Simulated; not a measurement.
Ba3+, 53 electrons, occupied as [Kr] 4d10 5s2 5p5. Calculated with a radial shooting solver on a logarithmic mesh with Libxc functionals: Dirac Kohn-Sham, AM05, spin-unpolarised, spherical densities, point nucleus; open shells fill j = l - 1/2 first.

Normalised radial functions P(r) = r R(r) (large component), r in bohr:

| r | 4p3/2 | 4d3/2 |
|---|---|---|
| 0.001188 | 0.0015 | 0.0000 |
| 0.001572 | 0.0025 | 0.0000 |
| 0.00208 | 0.0043 | 0.0001 |
| 0.002752 | 0.0073 | 0.0001 |
| 0.003612 | 0.0121 | 0.0002 |
| 0.004779 | 0.0203 | 0.0004 |
| 0.006323 | 0.0336 | 0.0009 |
| 0.008367 | 0.0548 | 0.0018 |
| 0.01107 | 0.0878 | 0.0038 |
| 0.01465 | 0.1371 | 0.0079 |
| 0.01938 | 0.2069 | 0.0161 |
| 0.02564 | 0.2977 | 0.0323 |
| 0.03393 | 0.4012 | 0.0629 |
| 0.04453 | 0.4899 | 0.1154 |
| 0.05892 | 0.5209 | 0.2042 |
| 0.07796 | 0.4242 | 0.3357 |
| 0.1032 | 0.1471 | 0.5000 |
| 0.1365 | -0.2796 | 0.6498 |
| 0.1806 | -0.6765 | 0.6897 |
| 0.2389 | -0.7475 | 0.5032 |
| 0.3162 | -0.2888 | 0.0386 |
| 0.4183 | 0.5428 | -0.5904 |
| 0.5491 | 1.2159 | -1.0927 |
| 0.7265 | 1.3302 | -1.2363 |
| 0.9613 | 0.9190 | -0.9821 |
| 1.272 | 0.4146 | -0.5625 |
| 1.683 | 0.1178 | -0.2275 |
| 2.227 | 0.0192 | -0.0606 |
| 2.946 | 0.0015 | -0.0095 |
| 3.898 | 0.0000 | -0.0007 |
| 5.158 | 0.0000 | 0.0000 |

4p3/2: eigenvalue -201.32 eV, 2 radial nodes at r = 0.114, 0.351 bohr, <r> = 0.724 bohr, 90 % of the charge inside 1.05 bohr. 4d3/2: eigenvalue -116.52 eV, 1 radial node at r = 0.322 bohr, <r> = 0.794 bohr, 90 % of the charge inside 1.20 bohr.

Timing: the run behind this took 0.22 s (wall time) on one thread of Arm Neoverse N1. The host was shared, so the time is rough.
